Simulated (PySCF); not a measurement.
Work out the structure from these simulated measurements.

Formula: C3H8FNOSi.

| Property | Result |
| --- | --- |
| 13C NMR | chemical shifts (computed TMS as zero) by class: 174.7 (1 C), 61.8 (1 C), 20.4 (1 C) ppm [GIAO PBE0/pcSseg-1] |
| UV, first state | lowest singlet excitation: 4.04 eV (307 nm, f = 0.000) [TDDFT PBE0/def2-SVPD] |
| NMR, other nuclei | isotropic shieldings of nuclei other than C and H, by class: -154 (1 N), 281 (1 O), 334 (1 F), 406 (1 Si) ppm [GIAO PBE0/pcSseg-1] |
| 1H NMR | chemical shifts (computed TMS as zero) by class: 8.79 (1 H), 8.62 (1 H), 4.95 (1 H), 4.26 (1 H), 4.21 (1 H), 1.31 (3 H) ppm [GIAO PBE0/pcSseg-1] |
| Rotational structure | rotational constants A, B, C: 3.275, 1.327, 1.068 GHz [GFN2-xTB] |
| UV, strongest line | among the 6 lowest singlet transitions: S5 at 7.37 eV (168 nm, f = 0.069) [TDDFT PBE0/def2-SVPD] |

Electronic properties: PySCF, gas phase, density fitting. Levels stand in brackets. Isolated species at its GFN2-xTB geometry (one conformer only). Each NMR value is the plain mean over a class of atoms that symmetry, rotation or inversion makes alike.

Q: What is the compound? Reason from the data.

A: Numbering: `[CH2:1]=[N:2][Si@H:3]([F:4])[O:5][CH2:6][CH3:7]`. Its formula, C3H8FNOSi, gives 1 degree of unsaturation: 0 rings and 1 π bond in the structure found. 3 carbons fall into 3 classes; from least to most shielded: C=N carbon [C1] (174.7 ppm), sp3 carbon bound to oxygen [C6] (61.8 ppm), methyl carbon [C7] (20.4 ppm). Hydrogen classes from least to most shielded: 1 H on a C=N carbon, C1 (8.79 ppm), 1 H on a C=N carbon, C1 (8.62 ppm), 1 H on a fluorine-bound silicon, Si3 (4.95 ppm), 1 H on an sp3 carbon bound to oxygen, C6 (4.26 ppm), 1 H on an sp3 carbon bound to oxygen, C6 (4.21 ppm), 3 H on a methyl carbon, C7 (1.31 ppm, a mean of values up to 0.7 ppm apart in this geometry). The other shieldings belong to: -154 ppm, C=N nitrogen [N2]; 281 ppm, silyl ether oxygen [O5]; 334 ppm, silicon-bound fluorine [F4]; 406 ppm, fluorine-bound silicon [Si3]. S1 is mainly HOMO→LUMO (weight 0.99); the largest Löwdin shares of the orbital it empties are 0.55 on the C=N nitrogen, 0.17 on the C=N carbon, 0.07 on the fluorine-bound silicon and 0.07 on a hydrogen on a C=N carbon, of the orbital it fills 0.42 on the C=N carbon, 0.34 on the C=N nitrogen, 0.06 on a hydrogen on a C=N carbon and 0.06 on the fluorine-bound silicon. The optimised geometry has point group C1 and is an asymmetric top. Structure: `C=N[Si@H](F)OCC`. The assignments are read from this structure; whether some other isomer fits the data as well wasn't checked. The mirror image fits equally.

Shape of the structure used: `[CH2:1]=[N:2][Si@H:3]([F:4])[O:5][CH2:6][CH3:7]`: C1–N2–Si3–F4 -7°, N2–Si3–O5–C6 -51°, Si3–O5–C6–C7 157°.

Wall times with 15 atoms in the input: PBE0/pcSseg-1 NMR shielding, 50 s; TDDFT PBE0/def2-SVPD, 73 s. They ran on one thread of Arm Neoverse N1. This isn't a like-for-like benchmark. The hosts were shared with other jobs, which can slow a run.
